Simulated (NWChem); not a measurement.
|  | SMILES | formula | geometry optimised at |
|---|---|---|---|
| A | [Se](I)Cl | SeICl | PBE0/def2-SVP |
| B | [F][SnH2][F] | SnH2F2 | PBE0/def2-SVP |
| C | [NH]=[Zr]([Cl])[Cl] | ZrNHCl2 | PBE0/def2-SVP |
| D | [SbH2][TeH] | SbH3Te | PBE0/def2-SVP |

### Question
Rank by dipole moment, lowest first, as NWChem gives it at Hartree-Fock/3-21G, non-relativistic.

### Answer
D (1.51 D), A (1.97 D), B (3.74 D), C (4.37 D)
